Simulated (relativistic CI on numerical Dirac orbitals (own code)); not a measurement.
# Calculated levels, Ds⁸²⁺

These numbers are calculated, not measured: Dirac-Coulomb-Breit CI, separate exchange-only KLI orbitals for each configuration, QED by a radiative potential, unscaled Slater integrals (own radial code, finite nucleus).

Configuration list (outside the closed core [Ne]): 3s²3p⁶3d¹⁰, 3s²3p⁶3d⁹4s, 3s²3p⁶3d⁹4p, 3s²3p⁶3d⁹4d, 3s²3p⁵3d¹⁰4s, 3s²3p⁶3d⁹4f, 3s²3p⁶3d⁸4s², 3s²3p⁵3d¹⁰4p, 3s²3p⁶3d⁸4s4p, 3s²3p⁶3d⁸4s4d, 3s²3p⁶3d⁹5s, 3s²3p⁶3d⁸4p², 3s²3p⁵3d¹⁰4d, 3s²3p⁵3d⁹4s², 3s²3p⁶3d⁹5p, 3s²3p⁵3d¹⁰4f, 3s²3p⁶3d⁸4p4d, 3s3p⁶3d¹⁰4s, 3s²3p⁶3d⁹5d, 3s²3p⁵3d⁹4s4p, 3s²3p⁶3d⁹5f, 3s²3p⁶3d⁹5g, 3s²3p⁶3d⁸4d², 3s²3p⁵3d⁹4s4d, 3s²3p⁵3d⁹4p², 3s²3p⁴3d¹⁰4s², 3s3p⁶3d¹⁰4p, 3s²3p⁶3d⁹6s, 3s3p⁶3d⁹4s², 3s²3p⁵3d¹⁰5s, 3s²3p⁶3d⁹6p, 3s²3p⁵3d⁹4p4d, 3s²3p⁶3d⁹6d, 3s²3p⁴3d¹⁰4s4p, 3s²3p⁵3d¹⁰5p, 3s3p⁶3d¹⁰4d. Levels of other configurations are missing.

```
No.  Configuration  Term  J   E (Ry)    %  Landé g  Lifetime (s)
  1     3s²3p⁶3d¹⁰    ¹S  0    0.000  100                       
  2    3s²3p⁶3d⁹4s    ³D  3  281.832  100    1.307              
  3    3s²3p⁶3d⁹4s    ¹D  2  282.117   59    1.039      9.78e-12
  4    3s²3p⁶3d⁹4p   ³P°  2  296.476   49    1.264      8.40e-12
  5    3s²3p⁶3d⁹4p   ³F°  3  296.574   45    1.084      8.34e-12
  6    3s²3p⁶3d⁹4s    ³D  1  313.984  100    0.466      1.46e-09
  7    3s²3p⁶3d⁹4s    ³D  2  314.127   59    1.071      1.17e-11
  8    3s²3p⁶3d⁹4p   ³F°  2  328.537   75    0.737      8.41e-12
  9    3s²3p⁶3d⁹4p   ³D°  1  329.091   50    0.804      1.29e-14
 10   3s²3p⁵3d¹⁰4s   ³P°  2  361.295   38    1.291      1.30e-13
 11    3s²3p⁶3d⁹4p   ¹P°  1  361.393   39    1.098      3.99e-15
 12    3s²3p⁶3d⁹4p   ³F°  4  361.993  100    1.227      4.64e-14
 13    3s²3p⁶3d⁹4p   ³D°  3  362.674   71    1.216      4.54e-14
 14   3s²3p⁵3d¹⁰4s   ³P°  2  363.937   62    1.364      3.99e-14
 15   3s²3p⁵3d¹⁰4s   ¹P°  1  364.496   43    1.107      1.45e-14
 16   3s²3p⁵3d¹⁰4p    ³P  1  376.717   42    1.486      7.92e-13
 17   3s²3p⁵3d¹⁰4p    ³D  2  377.411   47    1.140      1.52e-13
 18    3s²3p⁶3d⁹4d    ³G  4  381.959   50    1.025      4.05e-14
 19    3s²3p⁶3d⁹4d    ³P  1  382.486   42    1.481      2.84e-14
 20    3s²3p⁶3d⁹4d    ³F  3  382.512   50    1.061      3.95e-14
 21    3s²3p⁶3d⁹4d    ³D  2  382.617   47    1.148      3.31e-14
 22    3s²3p⁶3d⁹4d    ¹P  1  393.636   56    1.163      5.98e-13
 23    3s²3p⁶3d⁹4p   ³P°  0  393.820  100               4.70e-14
 24    3s²3p⁶3d⁹4d    ³G  5  393.825  100    1.179      5.57e-13
 25    3s²3p⁶3d⁹4p   ³F°  3  394.322   53    1.044      4.62e-14
 26    3s²3p⁶3d⁹4p   ³P°  1  394.331   52    1.032      2.94e-14
 27    3s²3p⁶3d⁹4d    ³D  3  394.398   61    1.178      5.46e-13
 28    3s²3p⁶3d⁹4d    ¹D  2  394.583   48    1.174      4.09e-13
 29    3s²3p⁶3d⁹4d    ³F  4  394.631   80    1.180      5.34e-13
 30    3s²3p⁶3d⁹4p   ³D°  2  394.705   53    1.044      4.52e-14
 31    3s²3p⁶3d⁹4d    ³P  0  398.191   61               3.14e-13
 32    3s²3p⁶3d⁹4f   ³P°  0  413.041  100               8.39e-13
 33    3s²3p⁶3d⁹4f   ³P°  1  413.556   64    1.119      8.53e-14
 34    3s²3p⁶3d⁹4f   ³H°  5  413.841   52    1.006      8.05e-13
 35    3s²3p⁶3d⁹4d    ³G  3  414.009   82    0.776      4.02e-14
 36    3s²3p⁶3d⁹4d    ³D  1  414.034   55    0.785      4.09e-14
 37    3s²3p⁶3d⁹4f   ³D°  2  414.169   53    1.033      7.89e-13
 38    3s²3p⁶3d⁹4f   ³F°  3  414.538   54    1.026      7.80e-13
 39    3s²3p⁶3d⁹4f   ³G°  4  414.619   51    1.010      7.72e-13
 40    3s²3p⁶3d⁹4d    ³F  2  414.828   67    0.778      3.87e-14
 41    3s²3p⁶3d⁹4f   ³H°  6  417.561  100    1.148      1.86e-12
 42    3s²3p⁶3d⁹4f   ¹D°  2  417.806   53    1.110      1.67e-12
 43    3s²3p⁶3d⁹4d    ¹S  0  418.362   60               3.53e-14
 44    3s²3p⁶3d⁹4f   ³F°  4  418.401   65    1.142      1.79e-12
 45    3s²3p⁶3d⁹4f   ³G°  5  418.594   83    1.148      1.76e-12
```

Energies count from the lowest computed level; ° marks odd parity; lifetimes are radiative, by E1, M1, E2, M2 decay to levels of this space only; some are left blank where a channel outside the calculation adds to the decay or the decay crosses a small, uncertain gap.

The mean weight of the leading LS term, summed over parents, in these 45 levels is 64 %, and that of the leading jj configuration (from the same eigenvectors) 95 %, so jj coupling describes them better and the LS labels are nominal.

At this charge energies of transitions that change n are usually good to better than 1 %, and those within a shell (Δn = 0) to a few per cent.

LS names give the leading component of a level, which can be under half, so a name can repeat, a term be missing and a line seem to break the LS rules.

The run behind this needed 3.8 s (wall time) on one thread (processor not recorded).
